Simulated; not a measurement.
A set of 12 reactions (group exchange), with CCSD(T)/CBS values in kJ/mol:

| reaction | ΔE |
| --- | --- |
| `ClB1C[SiH]1[GeH3]` + `F[SiH]1CO1` → `F[Si]1([GeH3])CO1` + `ClB1C[SiH2]1` | 10.6 |
| `C[CH2][Mg][O]C` + `C=C(O)C=N` → `C[CH2][Mg][OH]` + `C=C(C=N)OC` | 19.7 |
| `C=COC(C)C` + `CC(C)C(C)(C)C` → `CCC(C)(C)C(C)C` + `C=COCC` | 13.6 |
| `C[S][Sn][OH]` + `CNCN` → `[NH2][Sn][OH]` + `CNCSC` | 32.0 |
| `B[SiH](F)Cl` + `N[SiH3]` → `B[SiH](F)[SiH2]N` + HCl | 112.9 |
| `OB[Si](F)(F)Cl` + SiH₄ → `OB[Si](F)([SiH3])Cl` + H–F | 155.5 |
| `C[O][Y]([O]C)[O]C` + CH₄ → `C[O][Y]([CH3])[O]C` + CH₃OH | 204.2 |
| `CC[SiH](F)I` + SiH₄ → `CC[SiH](F)[SiH3]` + HI | 106.6 |
| `CN([SiH3])[SiH2]Cl` + `C1N[SiH2]1` → `[SiH3]C1N[SiH2]1` + `CN[SiH2]Cl` | 45.7 |
| `C[Se][Al]([F])[Cl]` + `C#C` → `C#[C][Al]([F])[Cl]` + `C[SeH]` | 55.8 |
| `[CH3][AlH][BH]S` + `CCC=O` → `[CH3][AlH][CH]=O` + `CCBS` | -9.8 |
| `C[Se]B(Cl)Cl` + `OCF` → `C[Se]C(O)F` + `ClBCl` | 118.4 |

Gas-phase electronic energies from the program, PBE0-D4/def2-TZVP geometries. CCSD(T)/CBS is the MP2 limit (def2-TZVPP, def2-QZVPP) plus CCSD(T) − MP2 in def2-TZVPP, frozen cores. This one scheme is used for every species. DFT in def2-TZVPP. B3LYP here is the variant with VWN-RPA as its local correlation; programs differ in this. Elements past krypton have def2 core potentials. For Ge, I, Mg, Se, Sn, Y outer-core shells are correlated without core-valence functions, which leaves a few kJ/mol of doubt a bond. Scalar relativity is left out up to krypton. One conformer a species, not always the lowest.

(1) Give the mean, mean absolute and largest difference (level minus CCSD(T)/CBS, kJ/mol) for: PBE-D4, r2SCAN-D4, PBE0-D4, B3LYP-D4, ωB97X-V, ωB97M-V, B2PLYP, PBE0, SCS-MP2/def2-TZVPP, CCSD(T)/def2-TZVPP, MP2/def2-QZVPP, HF/CBS(def2), MP2/CBS(def2), CCSD/CBS(def2). (An estimate is asked.)

The largest T1 diagnostic in the set is 0.017, for `[NH2][Sn][OH]` (customary mark 0.02).

CCSD(T)/CBS is a level of theory with its own doubt, and the functionals carry their triple-zeta basis error, so these figures describe this set and don't rank the functionals.

## Answers

(1) Computed: 
| level | mean | mean absolute | largest |
| --- | --- | --- | --- |
| PBE-D4 | -3.8 | 8.5 | -21.0 |
| r2SCAN-D4 | 0.6 | 3.9 | 9.3 |
| PBE0-D4 | -1.6 | 6.4 | -13.8 |
| B3LYP-D4 | -0.2 | 3.7 | 7.1 |
| ωB97X-V | -1.1 | 2.9 | -7.8 |
| ωB97M-V | -0.3 | 3.0 | 9.0 |
| B2PLYP | 1.3 | 4.2 | 12.3 |
| PBE0 | -1.5 | 6.3 | 12.4 |
| SCS-MP2/def2-TZVPP | 2.2 | 4.7 | 13.7 |
| CCSD(T)/def2-TZVPP | -0.8 | 2.5 | -7.3 |
| MP2/def2-QZVPP | 3.4 | 4.6 | 12.8 |
| HF/CBS(def2) | 5.7 | 9.1 | 35.8 |
| MP2/CBS(def2) | 3.6 | 4.9 | 15.7 |
| CCSD/CBS(def2) | 0.3 | 0.9 | 4.0 |

Wall times of runs on species here (2 to 26 atoms): PBE-D4/def2-TZVPP single point (47 runs), 0.2 to 4.1 s each on 2 to 6 threads, plus one NVIDIA H100 GPU for 5 of the runs; wB97X-V/def2-TZVPP single point (47 runs), 0.4 to 14 s each on 2 to 6 threads, plus one NVIDIA H100 GPU for 5 of the runs; wB97M-V/def2-TZVPP single point (47 runs), 0.55 to 20 s each on 2 to 6 threads, plus one NVIDIA H100 GPU for 5 of the runs; PBE0-D4/def2-TZVP vibrational analysis (37 runs), 1.2 s to 4.4 min each on 2 to 4 threads, plus one NVIDIA H100 GPU for 2 of the runs. They ran on various AMD EPYC, Arm Neoverse and Intel Xeon processors (where recorded). Some hosts and some GPUs were shared with other jobs. The program was a development build.
